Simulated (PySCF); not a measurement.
Levels of Th⁷¹⁺ from EOM-EA-GCCSD

Reference: closed-shell Th⁷²⁺, [Ar]; one electron is added. Calculated with PySCF 2.14, two-component X2C-1e with screened spin-orbit coupling, an uncontracted even-tempered set (17 s from 9.4 bohr⁻², ratio 2.6; 15 p from 12 bohr⁻², ratio 2.6; 5 d from 13 bohr⁻², ratio 2.8; 3 f from 190 bohr⁻², ratio 2.8); frozen [Ne]; the 64 highest virtual spinors dropped; of the others 54 kept and the rest restored at second order. No Breit or QED terms. Binding energies in eV.

```csv
level,Koopmans
3d3/2,8714.7
3d5/2,8525.8
```

(1) How does correlation move these levels?

For comparison, the ionisation energy of Th⁷¹⁺ is 8720 ± 60 eV (theoretical estimate listed by NIST; NIST Atomic Spectra Database, ionization energies).

Only part of the computed levels is shown.

## Answers

(1) 3d3/2: second order 8716.0, EOM-CCSD 8715.8; 3d5/2: second order 8526.8, EOM-CCSD 8526.6.
